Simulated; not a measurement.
The numbers below are computed, except where a source is named.
Task: The mean radii <r> (bohr) of the occupied orbitals of an atom or ion are listed with their occupations. Level of theory: Dirac Kohn-Sham, BLYP, spin-unpolarised, spherical densities, finite nucleus; Fermi nuclear charge, rms radius of each element as measured or else 0.836 A^(1/3) + 0.57 fm (a radial shooting solver on a logarithmic mesh with Libxc functionals).

orbital  occ.      <r>
1s1/2       2  0.01388
2s1/2       2  0.05749
2p1/2       2  0.04659
2p3/2       4  0.05667
3s1/2       2   0.1495
3p1/2       2   0.1404
3p3/2       4   0.1586
3d3/2       4   0.1367
3d5/2       6   0.1421
4s1/2       2   0.3240
4p1/2       2   0.3220
4p3/2       4   0.3571
4d3/2       4   0.3529
4d5/2       6   0.3633
4f5/2       6   0.3491
4f7/2       8   0.3540
5s1/2       2   0.6376
5p1/2       2   0.6532
5p3/2       1   0.7075

Name the element and its charge. Open shells, if any, fill j = l - 1/2 first.

Result: Z = 91, protactinium, charge +26: Pa26+ in [Kr] 4d10 4f14 5s2 5p3. The 1s radius gives Z: for a bare nucleus <r> = (2 gamma + 1)/(2Z) with gamma = sqrt(1 - (Z/c)^2), 0.01371 bohr for Z = 91, and screening makes it slightly larger (0.01388 here). The occupations add up to 65, and the charge is Z minus that.

The calculation behind this needed 0.15 s of wall time on one thread (processor not recorded).
